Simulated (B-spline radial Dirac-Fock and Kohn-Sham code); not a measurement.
Radiative decay of the 2p3/2 hole in Cm⁶⁺

System: Cm⁶⁺, configuration [Rn] 5f4.

Input of the calculation (task.json; shells as n, l, electrons):

```json
{"items": [{
  "Z": 96,
  "q": 6,
  "cfg": [[1, 0, 2], [2, 0, 2], [2, 1, 6], [3, 0, 2], [3, 1, 6], [3, 2, 10], [4, 0, 2], [4, 1, 6], [4, 2, 10], [4, 3, 14], [5, 0, 2], [5, 1, 6], [5, 2, 10], [5, 3, 4], [6, 0, 2], [6, 1, 6]],
  "A": 247,
  "rrms": 5.8153,
  "do": ["binding", "quiet", "decay"],
  "holes": ["K", "L1", "L2", "L3", "M1", "M2", "M3", "M4", "M5", "N1", "N2", "N3", "N4", "N5", "N6", "N7"]
}]}
```

Command: `python xray_run.py task.json out`

The computed values come from a radial B-spline solver: independent-particle radiative and Coulomb Auger rates from relativistic LDA hole-state orbitals, with Dirac-Fock energies.

```tsv
line	multipole	energy (eV)	width (meV)	share (%)
Lℓ (L3-M1)	E1	12623.1	210	4.80
L3-M2	E2	13021.9	2.76	0.0632
L3-M3	E2	14121.8	2.53	0.0578
Lα2 (L3-M4)	E1	14741.8	331	7.58
Lα1 (L3-M5)	E1	14956.7	2910	66.6
Lβ6 (L3-N1)	E1	17277.5	54.3	1.24
Lβ15 (L3-N4)	E1	18045.0	67.4	1.54
Lβ2 (L3-N5)	E1	18098.6	622	14.2
L3-N6	E2	18481.2	1.03	0.0236
L3-N7	E2	18495.2	5.68	0.130
Lβ7 (L3-O1)	E1	18581.3	14.6	0.333
L3-O4	E1	18844.9	14.2	0.324
Lβ5 (L3-O5)	E1	18856.1	131	3.00
L3-P1	E1	18926.3	3.44	0.0787
```

The listed lines hold 100.0 % of the radiative rate. The radiative width is 4.37 eV in the length form and 4.44 eV in the velocity form; the two differ because the transition energies are not eigenvalue differences of the potential that gave the orbitals.
